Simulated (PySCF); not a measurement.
A geometry optimisation, step by step.

C2H2BBrN2.
Numbering: `[CH:1]#[N+:2][B@H-:3]([Br:4])[C:5]#[N:6]` (hydrogens: H7 on C1; H8 on B3)
Bond orders are those of one Lewis drawing.

Method: PySCF, PBE0-D3(BJ)/def2-SVP geometry optimisation, gas phase; density fitting, grid level 1; the optimiser is geomeTRIC in internal coordinates, started from a GFN2-xTB structure with every atom displaced at random (about 0.01 Å). The frame can shift and turn from step to step; on so coarse a grid that alone can change the energy by a few meV, and forces under 0.02 eV/Å are noise.

Step 0: E = -75780.8953 eV, largest atomic force 5.095 eV/Å
```
atom  x, y, z in Å  |  force x, y, z in eV/Å
C1      1.893   -0.366   -0.355   -4.585   1.159   1.896
N2      0.826   -0.143    0.073    4.553  -0.885  -1.735
B3     -0.571   -0.001    0.542   -0.736  -0.306   0.183
Br4    -1.230   -1.887    0.468   -0.300  -0.320   0.141
C5     -1.293    0.911   -0.476    0.251  -0.487   0.762
N6     -1.871    1.583   -1.203   -0.767   1.000  -1.101
H7      2.837   -0.546   -0.754    1.641  -0.350  -0.643
H8     -0.535    0.429    1.653   -0.057   0.189   0.496
```

Step 1: E = -75781.0730 eV, largest atomic force 0.688 eV/Å
```
atom  x, y, z in Å  |  force x, y, z in eV/Å
C1      1.919   -0.258   -0.367    0.567  -0.313  -0.232
N2      0.852   -0.225    0.034   -0.113   0.308  -0.003
B3     -0.593   -0.079    0.531   -0.232  -0.127   0.167
Br4    -1.343   -1.935    0.556   -0.022  -0.033   0.004
C5     -1.317    0.874   -0.478   -0.127   0.031  -0.035
N6     -1.871    1.584   -1.208    0.024   0.031  -0.025
H7      2.922   -0.364   -0.769   -0.106   0.086   0.086
H8     -0.514    0.383    1.648    0.009   0.017   0.038
```

Step 2: E = -75781.0831 eV, largest atomic force 0.352 eV/Å
```
atom  x, y, z in Å  |  force x, y, z in eV/Å
C1      1.933   -0.267   -0.373   -0.121  -0.192   0.044
N2      0.858   -0.214    0.022    0.245   0.207  -0.146
B3     -0.596   -0.077    0.528   -0.173  -0.075   0.091
Br4    -1.339   -1.939    0.555    0.023   0.029  -0.007
C5     -1.336    0.877   -0.476   -0.028  -0.029   0.009
N6     -1.893    1.590   -1.201    0.022   0.010  -0.004
H7      2.939   -0.373   -0.755    0.013   0.050   0.019
H8     -0.512    0.384    1.647    0.019  -0.001  -0.005
```

Step 3: E = -75781.0891 eV, largest atomic force 0.201 eV/Å
```
atom  x, y, z in Å  |  force x, y, z in eV/Å
C1      1.938   -0.279   -0.379   -0.175  -0.054   0.083
N2      0.862   -0.193    0.004    0.105   0.080  -0.072
B3     -0.600   -0.074    0.526   -0.036  -0.014   0.005
Br4    -1.318   -1.942    0.549    0.015   0.011  -0.003
C5     -1.358    0.877   -0.470    0.018  -0.025   0.024
N6     -1.917    1.592   -1.192    0.012  -0.006   0.006
H7      2.953   -0.386   -0.737    0.051   0.011  -0.021
H8     -0.505    0.384    1.646    0.011  -0.004  -0.020
```

Step 4: E = -75781.0900 eV, largest atomic force 0.054 eV/Å
```
atom  x, y, z in Å  |  force x, y, z in eV/Å
C1      1.937   -0.282   -0.381   -0.041  -0.008   0.034
N2      0.862   -0.182   -0.003   -0.006   0.018  -0.013
B3     -0.602   -0.073    0.526    0.027  -0.005  -0.018
Br4    -1.305   -1.946    0.545    0.005   0.003   0.001
C5     -1.366    0.876   -0.466    0.002  -0.004   0.012
N6     -1.925    1.592   -1.187    0.003  -0.003   0.001
H7      2.955   -0.389   -0.732    0.011   0.001  -0.014
H8     -0.501    0.384    1.645   -0.001  -0.002  -0.003
```

Step 5: E = -75781.0901 eV, largest atomic force 0.031 eV/Å
```
atom  x, y, z in Å  |  force x, y, z in eV/Å
C1      1.937   -0.281   -0.382    0.006  -0.001   0.010
N2      0.861   -0.179   -0.004   -0.025   0.005   0.001
B3     -0.602   -0.073    0.526    0.028  -0.002  -0.012
Br4    -1.299   -1.947    0.545    0.000  -0.003   0.001
C5     -1.368    0.875   -0.464   -0.004   0.002   0.004
N6     -1.928    1.590   -1.184    0.000  -0.001   0.000
H7      2.954   -0.389   -0.734   -0.003   0.001  -0.006
H8     -0.500    0.384    1.645   -0.002   0.000   0.002
```

Step 6: E = -75781.0901 eV, largest atomic force 0.024 eV/Å
```
atom  x, y, z in Å  |  force x, y, z in eV/Å
C1      1.936   -0.278   -0.383    0.023   0.003  -0.007
N2      0.861   -0.175   -0.006   -0.020  -0.003   0.006
B3     -0.600   -0.074    0.526    0.014   0.001  -0.001
Br4    -1.292   -1.950    0.545   -0.002  -0.004   0.000
C5     -1.371    0.873   -0.461   -0.005   0.002  -0.001
N6     -1.933    1.588   -1.181   -0.002   0.000   0.000
H7      2.953   -0.386   -0.738   -0.007   0.001   0.000
H8     -0.500    0.382    1.645   -0.001   0.000   0.003
```

Question: Summarise the path.

Answer: The energy falls by 18.80 kJ/mol from step 0 to step 6; nine tenths of that is first reached at step 1. It falls at every step. The largest force goes from 5.095 to 0.024 eV/Å. Among the bonds N2–B3 changes most, from 1.480 to 1.558 Å; the atoms move by 0.088 Å rms after alignment.

What follows is the cost of the whole optimisation. Hardware: one thread, Arm Neoverse V2 (aarch64), on a shared host. Cost: 32 s, 0.45 GiB resident at most.
